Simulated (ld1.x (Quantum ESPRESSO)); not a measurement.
# Pseudopotential generation for Pa (Z = 91): ultrasoft, LDA (PZ), scalar-relativistic.

| Item | Value |
| --- | --- |
| Element | Pa |
| Generator | ld1.x (Quantum ESPRESSO) 7.5 |
| Type | ultrasoft |
| Functional | LDA (PZ) |
| Relativity | scalar-relativistic |
| Frozen core | [Xe] 4f14 5d10 |
| Valence charge | 13 |
| Reference configuration | 5f2 6s2 6p6 6d1 7s2 7p0 |
| Partial waves | 6s (bound): rcut 1.90, rcutus 2.65 bohr; 7s (bound): rcut 1.90, rcutus 2.65 bohr; 6p (bound): rcut 2.40, rcutus 2.60 bohr; 7p (bound, empty): rcut 2.40, rcutus 2.60 bohr; 6d (bound): rcut 2.60, rcutus 2.75 bohr; 6d channel at 1.2 Ry: rcut 2.60, rcutus 2.75 bohr; 5f (bound): rcut 2.00, rcutus 2.30 bohr; 5f channel at 1.65 Ry: rcut 2.00, rcutus 2.30 bohr |
| Local potential | all-electron potential smoothed inside 2.35 bohr (lloc = -1) |
| Core correction | Bessel-smoothed model core inside 1.05 bohr |
| Augmentation charge | PSQ, radius 1.80 bohr |

All-electron outer shells of the reference configuration (LDA (PZ), scalar-relativistic, ld1.x):

| shell | level (eV) | outermost node (bohr) | outermost maximum (bohr) |
| --- | --- | --- | --- |
| 5p | -196.88 | 0.41 | 0.71 |
| 5d | -93.14 | 0.43 | 0.82 |
| 6s | -45.90 | 0.80 | 1.39 |
| 6p | -22.53 | 0.91 | 1.65 |
| 7s | -4.33 | 1.79 | 3.54 |
| 6d | -2.51 | 1.10 | 2.49 |
| 5f | -2.50 | 0.45 | 1.11 |
| 7p | -1.24 | 2.27 | 5.02 |

Task: Does the generator finish with these settings?

Result: Yes, a potential is produced and its reference levels are reproduced.

Task: Estimate the cutoffs (Ry, on a coarse ladder) from which the occupation-weighted sum of valence levels, in a spherical-Bessel basis at the reference potential, stays within 10 and 1 mRy of its value at 400 Ry.

Result: 25 Ry and 35 Ry.

Task: Does the potential have ghost states?

Result: No extra level below or beside the all-electron valence levels (s, p, d, f tested).

Task: Is the overlap operator S = 1 + Σ q|β⟩⟨β| positive definite (Bessel basis up to 400 Ry)?

Result: Yes: its lowest eigenvalue is 0.04 (p channel).

Task: Which valence shell sets the plane-wave cutoff?

Result: 5f: its level needs 25 Ry to come within 1 mRy, against 15 Ry for 7s.

Test run stopped at test 1 of 9 (negative rho).

Timing: the calculation behind this took 2.3 s of wall time on one thread (processor not recorded).
